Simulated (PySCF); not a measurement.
Isomers of C2H6BN. Gas-phase values, no solvent. One relaxed conformer stands for each flexible species; it need not be the lowest. Strings in code marks are SMILES.

Quantity: electronic energy of isomers of C2H6BN relative to `C=CBN` (C–C–B–N torsion 180°), in kcal/mol.

A: `[H]/N=C\CB`
B: `[H]/B=C/NC`
C: `B/C=C/N`
D: `B/C=N\C`
E: `BCN=C`
F: `C=NBC`

Q: Order them by electronic energy of isomers of C2H6BN relative to `C=CBN` (C–C–B–N torsion 180°) (lowest first) at the level PBE-D3(BJ)/def2-TZVP // B3LYP-D3(BJ)/def2-TZVP (PySCF).

A: F (9.23 kcal/mol), C (29.1 kcal/mol), A (44.9 kcal/mol), E (53.9 kcal/mol), D (56.1 kcal/mol), B (73.2 kcal/mol)
